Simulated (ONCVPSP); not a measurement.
# Building the ONCV potential for Pt (LDA (Perdew-Wang 92), scalar-relativistic).

Input for ONCVPSP 4.0.1:

```
# ATOM AND REFERENCE CONFIGURATION
# atsym  z   nc   nv     iexc    psfile
  Pt 78.00    9    5  -001012      upf
#
#   n    l    f
    1    0    2.00
    2    0    2.00
    2    1    6.00
    3    0    2.00
    3    1    6.00
    3    2   10.00
    4    0    2.00
    4    1    6.00
    4    2   10.00
    4    3   14.00
    5    0    2.00
    5    1    6.00
    5    2    9.00
    6    0    0.50
#
# PSEUDOPOTENTIAL AND OPTIMIZATION
# lmax
    3
#
#   l,   rc,      ep,       ncon, nbas, qcut
    0    1.25    0.00    4    7   12.40
    1    1.90    0.00    3    7    6.90
    2    1.80    0.00    3    7    7.40
    3    0.60    0.00    3    8   30.20
#
# LOCAL POTENTIAL
# lloc, lpopt,  rc(5),   dvloc0
    4    5    0.50    1.00
#
# VANDERBILT-KLEINMAN-BYLANDER PROJECTORs
# l, nproj, debl
    0    2    2.30
    1    2    4.00
    2    2    0.40
    3    3    2.60
#
# MODEL CORE CHARGE
# icmod, fcfact, rcfact
    3    5.00    1.45
#
# LOG DERIVATIVE ANALYSIS
# epsh1, epsh2, depsh
   -5.00    5.00    0.04
#
# OUTPUT GRID
# rlmax, drl
    6.00    0.01
#
# TEST CONFIGURATIONS
# ncnf
    4
# nvcnf
#   n    l    f
    5
    4    3   14.00
    5    0    2.00
    5    1    6.00
    5    2    9.00
    6    0    1.00
#
    5
    4    3   14.00
    5    0    2.00
    5    1    6.00
    5    2    9.00
    6    0    0.00
#
    5
    4    3   14.00
    5    0    2.00
    5    1    6.00
    5    2    8.00
    6    0    0.00
#
    5
    4    3   14.00
    5    0    2.00
    5    1    6.00
    5    2    8.00
    6    0    1.00
#
```

Command:

```bash
oncvpsp.x < Pt.dat > Pt.out
```

The program printed (shortened: citation, most of the input echo, consistency checks and plot data are left out):

```
ONCVPSP  (Optimized Norm-Conservinng Vanderbilt PSeudopotential)
scalar-relativistic version 4.0.1

#   n    l    f        energy (Ha)
    1    0    2.00    -2.8803989E+03
    2    0    2.00    -5.0617561E+02
    2    1    6.00    -4.3882380E+02
    3    0    2.00    -1.1899568E+02
    3    1    6.00    -9.9386987E+01
    3    2   10.00    -7.8098772E+01
    4    0    2.00    -2.5661030E+01
    4    1    6.00    -1.9229047E+01
    4    2   10.00    -1.1420007E+01
    4    3   14.00    -2.7371151E+00
    5    0    2.00    -3.9027536E+00
    5    1    6.00    -2.2161962E+00
    5    2    9.00    -3.8032933E-01
    6    0    0.50    -3.4938256E-01

Reference configufation results
  iterations    27
  all-electron total energy (Ha)   -1.84030956D+04

Begin loop to  construct optimized pseudo wave functions
and semi-local pseudopoentials for all angular momenta

Calculating optimized projector #   1

 for l=   0

    Fraction of norm inside rc  0.843061
    Optimizing pswf for qcut=  12.41 a_B^-1,  ecut=  76.97 Ha
    Residual kinetic energy error=  2.27D-07 Ha
 ERROR pspot:  first pseudo wave function has node,          program will stop
 ERROR pspot: try changing psp parameters for this l
```

The run stopped because the optimised pseudo-wave of the first projector has a node, so the radial equation cannot be inverted for a potential.

The run took about 0.23 s on one core of a shared server CPU.
